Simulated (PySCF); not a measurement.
Problem. Give a GFN2-xTB geometry of ethoxyacetic acid (`CCOCC(=O)O`).

Solution. 
```
atom  x, y, z in Å
C1    -2.1231    0.9127   -0.6739
C2    -1.0528   -0.0416   -0.1719
O3     0.0027   -0.0540   -1.1168
C4     1.0536   -0.9138   -0.7975
C5     1.9856   -0.4375    0.3102
O6     2.8256   -1.1336    0.8149
O7     1.7953    0.8349    0.6531
H8    -2.9518    0.9452    0.0276
H9    -1.7021    1.9080   -0.7805
H10   -2.4853    0.5853   -1.6442
H11   -1.4623   -1.0589   -0.0640
H12   -0.6840    0.2845    0.8101
H13    0.6959   -1.9188   -0.5224
H14    1.6627   -1.0085   -1.7034
H15    2.4356    1.1044    1.3313
```

Any rigid rotation of these coordinates is as good. Atoms count from 1 in this order. Of the pairs four or more bonds apart, O7···H12 is among the closest relative to their van der Waals radii: 2.54 Å, 94 % of the sum of Bondi's values. The 4 C–O bonds span 1.202 Å (C5=O6, drawn double) to 1.417 Å (C2–O3, drawn single), a spread of 0.215 Å. O3 (ether oxygen) is bent (angle 114.5°).

Bonds between heavy atoms (Å): C1–C2 1.519, C2–O3 1.417, O3–C4 1.395, C4–C5 1.524, C5=O6 1.202, C5–O7 1.332.

The geometry is computed with GFN2-xTB (gas phase).

Point group: C1 (no symmetry element, even within 0.4 Å). Whether it is a minimum is left open (no frequencies). The numbers are those of one conformer (C1–C2–O3–C4 -179°, C2–O3–C4–C5 -75°, O3–C4–C5–O6 170°, C4–C5–O7–H -177°).

Time and hardware: the B3LYP/pcJ-1 indirect spin-spin coupling run behind this (15 atoms in its input) took 33 s of wall time on one thread (processor not recorded).
